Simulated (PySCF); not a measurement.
Two species compared at the same levels of theory.

First species: C₄H₁₂N₂O₂Si₂.
Geometry (GFN2-xTB, Å), atoms numbered from 1 in this order:
```
atom  x, y, z in Å
C1    -2.8540   -1.3912    0.7457
C2    -1.6792   -0.9809    0.2870
C3    -1.5323   -0.1350   -0.9118
N4    -2.5185    0.7446   -1.1912
O5    -0.5211   -0.2018   -1.5994
Si6    0.0348   -1.5297    0.9361
O7     0.6683   -2.5707   -0.1438
Si8    1.3288    0.3179    1.3587
N9     2.0037    0.8206   -0.1375
C10    2.9257    1.9186   -0.2870
H11   -3.8021   -1.1453    0.2856
H12   -2.9103   -2.0369    1.6065
H13   -2.4290    1.3458   -1.9935
H14   -3.3382    0.8165   -0.6171
H15   -0.2319   -2.4403    2.0498
H16    0.8176   -2.2579   -1.0349
H17    2.4879    0.0833    2.2337
H18    0.5504    1.3758    2.0554
H19    1.4532    0.6706   -0.9720
H20    3.5471    1.9772    0.6044
H21    3.5712    1.7563   -1.1531
H22    2.4177    2.8820   -0.4117
```

Second species: C7H9F.
Numbering: `[CH:1]#[C:2][CH2:3]/[C:4]([CH3:5])=[CH:6]/[CH2:7][F:8]` (hydrogens: H9 on C1; H10, H11 on C3; H12, H13, H14 on C5; H15 on C6; H16, H17 on C7)

Levels: PBE0/pcSseg-1 for HOMO energy, LUMO energy and HOMO–LUMO gap. Geometries: GFN2-xTB. Each structure is a single optimised conformer of the isolated species, non-relativistic unless stated; the electronic structure was computed with PySCF and density fitting.

The conformers computed, where there is a choice (atom-mapped SMILES and torsion angles):
- `[CH:1]#[C:2][CH2:3]/[C:4]([CH3:5])=[CH:6]/[CH2:7][F:8]`: C2–C3–C4–C5 66°, C4–C6–C7–F8 175°

The conformers of `C=C(C(N)=O)[Si@@H](O)[SiH2]NC` aren't listed.

```csv
property,column X,column Y
HOMO energy,-7.27 eV,-6.32 eV
LUMO energy,0.08 eV,-1.47 eV
HOMO–LUMO gap,7.35 eV,4.85 eV
```

Which column belongs to which species?

Column X is the second species and column Y the first. The first has 22 atoms and 94 electrons, the second 17 and 60.

How does each property change from the first species to the second?

HOMO energy -0.95 eV; LUMO energy +1.55 eV; HOMO–LUMO gap +2.50 eV.

Run times: of two timed runs behind this (PBE0/pcSseg-1 NMR shielding; inputs of 17 to 22 atoms), the shorter needed 43 s of wall time and the longer 2 min, on one thread of Arm Neoverse N1. The hosts were shared, so the times are rough.
